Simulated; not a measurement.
Task: Charge is removed step by step from the 7s1/2 level of Rg, starting from [Rn] 5f14 6d10 7s1. Level of theory: Dirac Kohn-Sham, PBE, spin-unpolarised, spherical densities, point nucleus (a radial shooting solver on a logarithmic mesh with Libxc functionals). At the starting occupation the eigenvalue is -8.554 eV. Estimate the energy to remove one whole electron from this level, the eigenvalue at the end, and how far E(n) bends from a straight line.

Result: Delta-SCF 12.480 eV; final eigenvalue -16.537 eV; the deviation from the straight line is -0.999 eV at 0.5 electron removed, the largest on the grid computed. Slater's transition state (half an electron removed) gives 12.448 eV. Integrating minus the eigenvalue over the occupation (Janak's theorem) gives 12.480 eV. The mean slope of the eigenvalue, de/dn, is 7.98 eV per electron.

Cost: 5 timed runs behind this took 0.24 to 0.26 s of wall time each (median 0.25 s), on one thread (processor not recorded).
